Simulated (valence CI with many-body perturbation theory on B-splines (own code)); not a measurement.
## Hyperfine factors and g values of Cf¹⁵⁺

Level of theory: relativistic CI+MBPT: five valence electrons over a frozen Dirac-Fock core [Xe] 4f14 5d10, a basis of 7 s, 7 p, 7 d, 7 f, 4 g, 2 h functions for each j, with the one-electron correlation potential Σ1 (screened to all orders), the two-electron term Σ2, the three-electron term Σ3, Breit, model QED; selected single and double excitations, second order for the rest, scaled by the run's own slope (own B-spline code, finite nucleus).

No measured spectrum was set against this ion. As an estimate, terms of the open shell hold to a few per cent of their energy, and close levels can change places; configurations with another count of f electrons can be misplaced by thousands of cm⁻¹. Core correlation moves these levels by up to 29000 cm⁻¹, and in measured spectra 5 to 20 % of such shifts remained as error; rates that hang on mixing are uncertain with them. Among the levels kept, up to 710 cm⁻¹ of a level comes from second order outside the variational space, and about a tenth of that is noise between levels of different J, which matters for small intervals. The lowest computed level is not the ground level that NIST lists (°, for many ions itself from theory). Only levels of the ground parity were solved; by the run's estimate the other parity begins above the list, which can be wrong where configurations are misplaced.

A/g_I is the dipole constant over the nuclear g factor μ/I (μ in nuclear magnetons, uniformly magnetised nucleus), B/Q the quadrupole constant per barn. Both hold the static response of the core; the bare values leave it out. Large factors of s and p1/2 electrons are usually good to 5 to 10 %; those of open d and f shells near neutrality can be off by tens of per cent, and small factors of p3/2, d and f electrons come from cancelling terms and can be off by a factor of two or in sign, in half-filled shells by more. B is blank for J = 1/2, where it vanishes, and for nearly pure S terms. Energies count from the lowest level.

Levels are named by their leading jj configuration (3d3/2^4 stands for four electrons in 3d with j = 3/2), which in mixed levels can hold well under half, so a name can repeat and another be missing. Letters in brackets count levels of one name in rising energy.

| Level | E (cm⁻¹) | g | A/g_I (MHz) | A/g_I bare | B/Q (MHz/b) | B/Q bare |
| --- | --- | --- | --- | --- | --- | --- |
| (5f5/2 6s^2 6p1/2^2) J=5/2 | 0.0 | 0.847 | 4220 | 4300 | -402 | -762 |
| (5f5/2^2 6s^2 6p1/2) J=9/2 | 14250 | 0.817 | 19900 | 19000 | 2190 | 1610 |
| (5f7/2 6s^2 6p1/2^2) J=7/2 | 22255 | 1.096 | -3560 | -2890 | -431 | -1060 |
| (5f5/2^2 6s^2 6p1/2) J=5/2 | 28816 | 0.717 | 32000 | 30100 | -69.3 | 54.5 |
| (5f5/2^2 6s^2 6p1/2) J=7/2 | 30155 | 0.866 | -13300 | -12400 | 142 | -354 |
| (5f5/2^2 6s^2 6p1/2) J=3/2 | 30390 | 0.765 | -28300 | -26900 | -345 | -289 |
| (5f5/2 5f7/2 6s^2 6p1/2) J=11/2 | 38410 | 1.001 | 15700 | 15100 | 911 | 152 |
| (5f5/2 5f7/2 6s^2 6p1/2) J=9/2 [a] | 39439 | 1.034 | 675 | 1080 | 141 | -327 |
| (5f5/2 5f7/2 6s^2 6p1/2) J=7/2 [a] | 41929 | 1.037 | 11500 | 11300 | -822 | -707 |
| (5f5/2 5f7/2 6s^2 6p1/2) J=5/2 [a] | 44315 | 1.137 | -17000 | -15600 | -326 | -170 |
| (5f5/2 5f7/2 6s^2 6p1/2) J=9/2 [b] | 46362 | 1.026 | 2750 | 3040 | 450 | 7.12 |
| (5f5/2 5f7/2 6s^2 6p1/2) J=3/2 [a] | 54748 | 1.303 | -27700 | -25500 | -320 | -124 |
| (5f5/2 5f7/2 6s^2 6p1/2) J=13/2 | 54824 | 1.078 | 13600 | 13300 | 237 | -942 |
| (5f7/2^2 6s^2 6p1/2) J=11/2 [a] | 54872 | 1.172 | -10900 | -9640 | 1710 | 647 |
| (5f5/2 5f7/2 6s^2 6p1/2) J=7/2 [b] | 54951 | 1.138 | -2950 | -2240 | -409 | -664 |
| (5f5/2^2 6s^2 6p1/2) J=1/2 | 55668 | 0.688 | 164000 | 155000 |  |  |
| (5f5/2^3 6s^2) J=9/2 | 57128 | 0.815 | 3930 | 3750 | 691 | 469 |
| (5f5/2 5f7/2 6s^2 6p1/2) J=5/2 [b] | 61958 | 1.100 | 28200 | 27100 | -192 | -114 |
| (5f5/2 5f7/2 6s^2 6p1/2) J=1/2 | 62398 | 1.710 | -54300 | -50400 |  |  |
| (5f5/2 5f7/2 6s^2 6p1/2) J=3/2 [b] | 64186 | 1.211 | 42400 | 40600 | -540 | -631 |
| (5f7/2^2 6s^2 6p1/2) J=7/2 | 67148 | 1.183 | -16700 | -15400 | 257 | 304 |
| (5f7/2^2 6s^2 6p1/2) J=9/2 | 69006 | 1.064 | 17300 | 16600 | -115 | -69.1 |
| (5f5/2^2 5f7/2 6s^2) J=11/2 [a] | 70247 | 0.972 | 1220 | 1450 | 1200 | 770 |
| (5f7/2^2 6s^2 6p1/2) J=13/2 | 71267 | 1.031 | 11600 | 11200 | 1880 | 652 |
| (5f7/2^2 6s^2 6p1/2) J=11/2 [b] | 71753 | 1.040 | -10400 | -9520 | 1520 | 242 |
| (5f5/2^3 6s^2) J=3/2 | 75772 | 0.679 | 143 | -391 | -449 | -225 |
| (5f7/2^2 6s^2 6p1/2) J=5/2 | 79113 | 1.047 | 17600 | 17100 | -825 | -422 |
| (5f7/2^2 6s^2 6p1/2) J=3/2 | 79674 | 1.303 | -22600 | -20700 | -308 | 32.0 |
| (5f5/2 5f7/2^2 6s^2) J=13/2 [a] | 82129 | 1.086 | 2000 | 2390 | 1660 | 965 |
| (5f5/2^2 5f7/2 6s^2) J=9/2 | 83376 | 1.009 | 2570 | 2870 | -1130 | -858 |
| (5f5/2^3 6s^2) J=5/2 | 83503 | 0.798 | 9950 | 9250 | 356 | 372 |
| (5f5/2^2 5f7/2 6s^2) J=5/2 [a] | 87483 | 0.931 | 4500 | 4360 | -1730 | -1120 |
| (5f5/2^2 5f7/2 6s^2) J=7/2 [a] | 88615 | 1.053 | 1230 | 1650 | -2020 | -1470 |
| (5f5/2^2 5f7/2 6s^2) J=15/2 [a] | 89657 | 1.132 | 1010 | 1640 | 3190 | 2030 |
| (5f5/2^2 5f7/2 6s^2) J=7/2 [b] | 92655 | 1.051 | 1200 | 1470 | 1240 | 856 |
| (5f5/2^2 5f7/2 6s^2) J=3/2 [a] | 94735 | 1.307 | -2130 | -925 | -736 | -390 |
| (5f5/2^2 5f7/2 6s^2) J=1/2 | 96096 | 0.477 | 24300 | 23700 |  |  |
| (5f5/2 5f7/2^2 6s^2) J=9/2 [a] | 99068 | 1.194 | 1270 | 1860 | 877 | 558 |
| (5f5/2 5f7/2^2 6s^2) J=11/2 | 100550 | 1.125 | 709 | 1210 | 934 | 406 |
| (5f5/2 5f7/2^2 6s^2) J=13/2 [b] | 100650 | 0.963 | 2390 | 2420 | 3220 | 2060 |

Run time: the calculation behind this took 14 min of wall time on one thread of Intel Xeon at 2.3 GHz. The host was shared, so the time is rough.
